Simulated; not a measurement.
Total energies of Ag(CO)(CN) (AgC2NO) from the program at r2SCAN-D4/def2-TZVP, gas phase (1 Eh = 27.2114 eV = 2625.5 kJ/mol). The reference geometry is relaxed at PBE0-D4/def2-SVP.

Cartesian coordinates in Å:
```
Ag 0.005 0.000 0.001
C 1.440 1.440 -0.094
O 2.232 2.238 -0.147
C -1.426 -1.429 0.093
N -2.250 -2.249 0.146
```

```
                 state   geometry  energy (Eh)
      charge 0 singlet  reference   -353.20009
      charge 1 doublet  reference   -352.81895
free Ag atom (doublet)          –   -147.01662
 free C atom (triplet)          –    -37.83292
 free O atom (triplet)          –    -75.05861
 free N atom (quartet)          –    -54.58101
```

In the def2 sets Ag takes a core potential; there is no spin–orbit coupling.

Question: Work out the vertical ionisation energy to the doublet.

Answer: E(charge 1 doublet) − E(charge 0 singlet) = -352.81895 − (-353.20009) = 0.38114 Eh = 10.37 eV. For comparison, −ε of the highest occupied level is 7.32 eV at this level, 3.05 eV less.

Question: What is the binding energy per atom against free atoms?

Answer: Atoms: 1 × (-147.01662) + 2 × (-37.83292) + 1 × (-75.05861) + 1 × (-54.58101) = -352.32208 Eh. Binding: -352.32208 − (-353.20009) = 0.87801 Eh = 23.89 eV, or 4.78 eV for each of 5 atoms (no zero-point energy, no counterpoise term).

Timing: of two timed runs behind this (r2SCAN-D4/def2-TZVP single point; inputs of 5 atoms), the shorter took 1.8 s of wall time and the longer 3.7 s, on 2 threads of AMD EPYC 9R45. Launch command: `dft run in.yaml --threads 2 --pin off --events-out ev --progress --plain --max-ram 4352MiB`. The hosts were shared, so the times are rough. The program was a development build.
